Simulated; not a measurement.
Results of a calculation; reference values are marked as such.
Ionisation of Cf3+, [Rn] 5f9, to Cf4+, [Rn] 5f8, under several functionals. Dirac Kohn-Sham, spin-unpolarised, spherical densities, finite nucleus; open shells fill j = l - 1/2 first; a radial shooting solver on a logarithmic mesh with Libxc functionals.

| functional | E(Cf3+) (hartree) | Exc (hartree) | IE (eV) | -e(HOMO) (eV) | <r> HOMO (bohr) | IE error (eV) |
|---|---|---|---|---|---|---|
| Wu-Cohen GGA | -33072.1698 | -536.4666 | 39.440 | 31.606 | 1.146 | +1.740 |
| revPBE | -33074.6775 | -538.9964 | 39.356 | 31.519 | 1.146 | +1.656 |
| LDA (Slater exchange, VWN5 correlation) | -33057.9857 | -522.1572 | 39.678 | 31.847 | 1.147 | +1.978 |
| exchange-only PBE | -33067.9485 | -532.1949 | 38.007 | 30.230 | 1.152 | +0.307 |
| AM05 | -33058.8078 | -522.9951 | 39.459 | 31.617 | 1.146 | +1.759 |
| B86b exchange with PBE correlation | -33076.0371 | -540.3649 | 39.429 | 31.596 | 1.146 | +1.729 |
| exchange-only LDA | -33047.5159 | -511.5957 | 37.922 | 30.144 | 1.152 | +0.222 |
| BP86 | -33077.1781 | -541.5162 | 39.499 | 31.666 | 1.146 | +1.799 |

NIST Atomic Spectra Database: 37.7 eV (semi-empirical). Closest: exchange-only LDA. The Delta-SCF values span 1.76 eV, the total energies 29.66 hartree. The highest occupied level is 5f7/2. Spin polarisation and multiplet splitting are left out, so open shells lie too high by an amount that depends on their filling.

Beside tabulated values, note that spin-unpolarised runs miss the spin-polarisation part of the exchange energy of open shells.

Run times: 16 timed runs behind this took 0.25 to 0.26 s of wall time each (median 0.26 s), on one thread (processor not recorded).
